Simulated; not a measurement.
Stepwise reaction of `C=C[Si](O)(O)C=C` with hydrogen, as a gas-phase model of exchange steps in deposition or etching. ΔE in kJ/mol.

Program: an electronic-structure code. Geometries: PBE0-D4/def2-TZVP. ΔE: electronic, gas phase. CBS: MP2 limit from def2 TZ/QZ plus the TZ coupled-cluster correction, frozen cores. This one scheme is used for every species. DFT in def2-TZVPP. B3LYP here is the variant with VWN-RPA as its local correlation; programs differ in this. Each species was taken in one conformer, which may not be the lowest.

| step | reaction | PBE-D4 | B3LYP-D4 | ωB97M-V | CCSD(T)/CBS |
| --- | --- | --- | --- | --- | --- |
| 2 | `C=C[SiH](O)O` + H₂ → `O[SiH2]O` + `C=C` | -5.2 | -9.5 | -8.8 | -9.2 |

(1) Give the row of step 1, `C=C[Si](O)(O)C=C` + H₂ → `C=C[SiH](O)O` + `C=C`. (Estimate.)

(2) By hand: ΔE of the 2 steps together at CCSD(T)/CBS.

## Answers

(1) The program gave:
```json
{"step": "1", "reaction": "`C=C[Si](O)(O)C=C` + H₂ → `C=C[SiH](O)O` + `C=C`", "PBE-D4": "-7.0", "B3LYP-D4": "-11.0", "ωB97M-V": "-10.8", "CCSD(T)/CBS": "-11.1"}
```

(2) (-11.1) + (-9.2) = -20.3 kJ/mol, or -10.1 kJ/mol a step.

In ΔE the steps differ by no more than 1.9 kJ/mol. All are downhill at CCSD(T)/CBS. PBE-D4 differs from CCSD(T)/CBS by 4.0 to 4.1 kJ/mol a step. Isolated molecules leave out the surface, adducts and barriers. Largest T1 diagnostic: 0.012.

Wall times of runs on species here (2 to 15 atoms): PBE0-D4/def2-TZVPP single point (5 runs), 0.05 to 2.5 s each on 2 to 4 threads, plus one NVIDIA H100 GPU for one of the runs; PBE0-D4/def2-TZVP vibrational analysis (4 runs), 0.15 s to 2.1 min each on 2 to 4 threads. They ran on various AMD EPYC and Arm Neoverse processors (where recorded). Some hosts and some GPUs were shared with other jobs. The program was a development build.
